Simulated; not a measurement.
No16+, 86 electrons, occupied as [Hg] 5f6 (the NIST ground configuration). Method: non-relativistic Kohn-Sham, TPSS, spin-polarised, spherical densities, point nucleus; open shells are filled with parallel spins first (spin-orbit coupling, left out, can overturn this in heavy ions); meta-GGA in the generalised Kohn-Sham scheme; relativity is left out, which matters for an element this heavy; computed with a radial shooting solver on a logarithmic mesh with Libxc functionals.

Normalised radial functions P(r) = r R(r), r in bohr:

r           5d up  5d down    6s up
0.001151   0.0000   0.0000   0.0537
0.001523   0.0001   0.0001   0.0684
0.002031   0.0002   0.0002   0.0863
0.002688   0.0003   0.0003   0.1062
0.003556   0.0008   0.0008   0.1274
0.004705   0.0017   0.0017   0.1472
0.006275   0.0038   0.0039   0.1613
0.008303   0.0083   0.0083   0.1614
0.01099    0.0176   0.0176   0.1385
0.01465    0.0369   0.0370   0.0806
0.01939    0.0729   0.0731  -0.0133
0.02565    0.1366   0.1371  -0.1320
0.03421    0.2426   0.2433  -0.2376
0.04527    0.3846   0.3857  -0.2538
0.0599     0.5321   0.5337  -0.1210
0.07925    0.5972   0.5988   0.1398
0.1057     0.4397   0.4406   0.3554
0.1399    -0.0059  -0.0065   0.2546
0.1851    -0.5774  -0.5795  -0.1764
0.2468    -0.8329  -0.8349  -0.5026
0.3266    -0.3683  -0.3668  -0.1895
0.4321     0.6073   0.6125   0.5065
0.5763     1.3643   1.3674   0.6369
0.7625     1.3136   1.3097  -0.1801
1.009      0.7478   0.7462  -1.0454
1.335      0.2496   0.2510  -1.0618
1.78       0.0411   0.0421  -0.4868
2.356      0.0031   0.0032  -0.1042
3.117      0.0001   0.0001  -0.0086

5d up: eigenvalue -465.83 eV, 2 radial nodes at r = 0.139, 0.366 bohr, <r> = 0.689 bohr, 90 % of the charge inside 0.984 bohr. 5d down: eigenvalue -459.83 eV, 2 radial nodes at r = 0.139, 0.365 bohr, <r> = 0.688 bohr, 90 % of the charge inside 0.984 bohr. 6s up: eigenvalue -298.91 eV, 5 radial nodes at r = 0.0187, 0.0689, 0.167, 0.353, 0.726 bohr, <r> = 1.18 bohr, 90 % of the charge inside 1.62 bohr.

The calculation behind this took 0.35 s of wall time on one thread (processor not recorded).
